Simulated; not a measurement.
Ga, configuration [Ar] 3d10 4s2 4p1.

Calculated with a radial shooting solver on a logarithmic mesh with Libxc functionals: Dirac Kohn-Sham, RPBE, spin-unpolarised, spherical densities, point nucleus; open shells fill j = l - 1/2 first.

Energy parts (eV):
| part | energy |
|---|---|
| total | -52905.456 |
| kinetic | 53956.770 |
| electron-nucleus | -127647.889 |
| Hartree | 22847.284 |
| exchange-correlation | -2061.621 |

Orbitals (lengths in bohr, moments of r in powers of bohr; r(max) is where P^2 peaks):
orbital  occ.  eigenvalue (eV)      <r>   r(max)   <1/r>  small-component weight
1s1/2       2        -10228.05  0.04859  0.03178   31.31                1.26e-02
2s1/2       2        -1261.968   0.2175   0.1825   6.886                2.41e-03
2p1/2       2        -1116.804   0.1883   0.1445   6.843                2.40e-03
2p3/2       4        -1089.155   0.1918   0.1474   6.669                2.36e-03
3s1/2       2        -148.1317   0.6515   0.5646   2.192                5.44e-04
3p1/2       2        -101.2378   0.6718   0.5615   2.061                4.94e-04
3p3/2       4         -97.6171   0.6825   0.5698   2.019                4.82e-04
3d3/2       4         -19.3286   0.8064   0.5322   1.656                3.47e-04
3d5/2       6         -18.8673   0.8128   0.5352   1.644                3.43e-04
4s1/2       2          -8.8324    2.348    1.902  0.5571                5.02e-05
4p1/2       1          -2.5847    3.434    2.516  0.3847                2.38e-05
4p3/2       0          -2.4726    3.509    2.563  0.3762                2.28e-05

The highest occupied level is 4p1/2 at -2.585 eV. The density falls to 0.001 e/bohr^3 at r = 4.40 bohr.

Timing: the run behind this needed 0.15 s of wall time on one thread (processor not recorded).
